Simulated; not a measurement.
The numbers below are computed, except where a source is named.
Polarisability of neutral lawrencium, [Rn] 5f14 7s2 7p1, at imaginary frequency. Level of theory: scalar-relativistic Kohn-Sham, LB94 model potential, spin-polarised, spherical densities, finite nucleus; open shells are filled with parallel spins first (spin-orbit coupling, left out, can overturn this in heavy ions); Fermi nuclear charge, rms radius 5.95 fm (estimated from 0.836 A^(1/3) + 0.57 fm) (a radial shooting solver on a logarithmic mesh with Libxc functionals). Response by self-consistent Sternheimer equations with the Hartree and adiabatic LDA kernel, the relativistic mass of each level held fixed and spin-orbit coupling left out.

w (hartree),alpha1(iw) (bohr^3)
0.00266,164.0
0.0143,159.5
0.0360,140.2
0.0697,106.5
0.118,73.54
0.186,48.58
0.280,31.16
0.413,19.59
0.605,12.28
0.892,7.740
1.35,4.830
2.12,2.844
3.59,1.461
6.94,0.5704
17.5,0.1274

Static values: alpha1 = 164.1 bohr^3 (24.32 angstrom^3; uncoupled 189.7). C6 = 2243, triple-dipole C9 = 246700 atomic units. One-pole (London) frequency 4 C6 / (3 alpha1^2) = 0.111 hartree, against 0.159 for minus the highest occupied eigenvalue. Recommended static value: 320 bohr^3 (Schwerdtfeger and Nagle, 2023 table).

The run behind this took 2.2 s of wall time on one thread (processor not recorded).
